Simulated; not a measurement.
A set of 12 reactions (redistribution), with CCSD(T)/CBS values in kJ/mol:

```tsv
reaction	ΔE
`C[O][GaH][SH]` + `[CH3][Al]([OH])[Br]` → `C[O][GaH][OH]` + `[CH3][Al]([SH])[Br]`	56.4
`CB(N)F` + `[SiH3][Zn][Cl]` → `CB(N)[SiH3]` + `[F][Zn][Cl]`	125.8
`[F][AlH][SbH2]` + `CBC(C)N` → `C[CH](N)[SbH2]` + `C[BH][AlH][F]`	126.1
`CC[SiH]([AlH2])S` + `[SiH3][TeH]` → `[AlH2][SiH2]S` + `CC[SiH2][TeH]`	6.3
`[F][Ti]([F])([F])[SH]` + `[OH][Al]([F])[SiH3]` → `[OH][Ti]([F])([F])[SH]` + `[F][Al]([F])[SiH3]`	-15.4
`O[SiH](O)N[SiH2]F` + `FBN[SiH3]` → `O[Si](O)(F)N[SiH2]F` + `BN[SiH3]`	-26.8
`N#[C][SnH3]` + `FC(F)(F)B(Cl)Cl` → `F[C](F)(F)[SnH3]` + `N#CB(Cl)Cl`	16.2
`N#[C][In]([F])[Cl]` + `[SiH3]P` → `[F][InH][Cl]` + `N#C[SiH2]P`	-25.3
`C[SiH](N)O[SiH3]` + `O=[CH][GeH2][AlH2]` → `C[SiH]([AlH2])O[SiH3]` + `[NH2][GeH2][CH]=O`	117.7
`[SiH3][SiH2][SeH]` + `[OH][GeH]([F])[CH2]Cl` → `ClC[SiH2][SeH]` + `[OH][GeH]([F])[SiH3]`	-18.0
`BC(B)[SiH3]` + `C#[C][GeH2][OH]` → `[BH2][GeH2][OH]` + `BC([SiH3])C#C`	88.2
`C=C[Si](O)([SiH3])[SiH3]` + `B[SiH2]N` → `B[SiH2][SiH3]` + `C=C[Si](N)(O)[SiH3]`	-38.9
```

Program: an electronic-structure code. Geometries: PBE0-D4/def2-TZVP. ΔE: electronic, gas phase. CCSD(T)/CBS is the MP2 limit (def2-TZVPP, def2-QZVPP) plus CCSD(T) − MP2 in def2-TZVPP, frozen cores. This one scheme is used for every species. DFT in def2-TZVPP. B3LYP here is the variant with VWN-RPA as its local correlation; programs differ in this. Elements past krypton have def2 core potentials. For Br, Ga, Ge, In, Sb, Se, Sn, Te, Ti outer-core shells are correlated without core-valence functions, which leaves a few kJ/mol of doubt a bond. Scalar relativity is left out up to krypton. One conformer a species, not always the lowest. Close contacts that the SMILES don't draw, and that count in the energies: S···Al 2.51 Å in `CC[SiH]([AlH2])S`.

Question: Give the mean, mean absolute and largest difference (level minus CCSD(T)/CBS, kJ/mol) for: PBE-D4, PBE0-D4, B3LYP-D4, ωB97X-V, r2SCAN, B3LYP, HF/def2-TZVPP, MP2/def2-TZVPP, SCS-MP2/def2-TZVPP, CCSD/def2-TZVPP, CCSD(T)/def2-TZVPP, MP2/def2-QZVPP, HF/CBS(def2), CCSD/CBS(def2). (Best estimate.)

Answer: the program gave:
```csv
level,mean,mean absolute,largest
PBE-D4,0.4,7.0,-15.2
PBE0-D4,1.7,5.4,13.6
B3LYP-D4,-0.2,5.7,13.5
ωB97X-V,1.0,3.3,9.9
r2SCAN,3.0,6.6,15.3
B3LYP,0.2,6.0,18.1
HF/def2-TZVPP,1.6,8.3,-18.9
MP2/def2-TZVPP,2.4,2.6,8.4
SCS-MP2/def2-TZVPP,1.1,2.6,-4.8
CCSD/def2-TZVPP,1.5,2.6,7.1
CCSD(T)/def2-TZVPP,1.8,3.0,5.5
MP2/def2-QZVPP,1.0,1.6,6.5
HF/CBS(def2),0.4,7.5,-19.8
CCSD/CBS(def2),-0.3,1.5,-4.6
```

The largest T1 diagnostic in the set is 0.025, for `[F][Ti]([F])([F])[SH]` (customary mark 0.02).

CCSD(T)/CBS is a level of theory with its own doubt, and the functionals carry their triple-zeta basis error, so these figures describe this set and don't rank the functionals.

Wall times of runs on species here (3 to 16 atoms): PBE-D4/def2-TZVPP single point (48 runs), 0.85 to 14 s each on 2 to 4 threads, plus one NVIDIA H100 GPU for 5 of the runs; wB97X-V/def2-TZVPP single point (48 runs), 2.3 to 20 s each on 2 to 4 threads, plus one NVIDIA H100 GPU for 5 of the runs; CCSD(T)/def2-QZVPP single point (4 runs), 4.2 to 30 s each on one NVIDIA H100 GPU, with 2 threads; PBE0-D4/def2-TZVP vibrational analysis (34 runs), 14 s to 3.9 min each on 2 to 4 threads, plus one NVIDIA H100 GPU for 2 of the runs. They ran on various AMD EPYC, Arm Neoverse and Intel Xeon processors (where recorded). Some hosts and some GPUs were shared with other jobs. The program was a development build.
